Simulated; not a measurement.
Correlation energies from several functionals, in hartree. Species: Cn [Rn] 5f14 6d10 7s2; Bi [Hg] 6p3; He [He]; Cu [Ar] 3d10 4s1; P4+ [Ne] 3s1. Method: non-relativistic Kohn-Sham, exchange-only B88, spin-polarised, spherical densities, point nucleus; computed with a radial shooting solver on a logarithmic mesh with Libxc functionals. Every spin shell is full or empty, so the densities are truly spherical. Functionals are evaluated on that one density, not self-consistently.

functional       Cn       Bi         He       Cu       P4+
PW92        -12.202  -8.6250   -0.11165  -2.5412  -0.93624
PZ          -12.220  -8.6312   -0.11147  -2.5363  -0.93338
Wigner      -6.0858  -4.4144  -0.095502  -1.5119  -0.55031
PBE         -7.4172  -5.0884  -0.040881  -1.3387  -0.40674
LYP         -6.2560  -4.4747  -0.043671  -1.3676  -0.46516
P86         -8.2915  -5.7191  -0.042806  -1.5224  -0.46361
OP (B88)    -6.1723  -4.3834  -0.051022  -1.3164  -0.45194
revTPSS     -7.4645  -5.1275  -0.045296  -1.3642  -0.41738
r2SCAN      -7.4734  -5.1383  -0.037673  -1.3705  -0.40916
Tao-Mo      -7.2887  -4.9732  -0.028485  -1.2751  -0.36909

Time and hardware: 5 timed runs behind this took 0.11 to 0.53 s of wall time each (median 0.28 s), on one thread (processor not recorded).
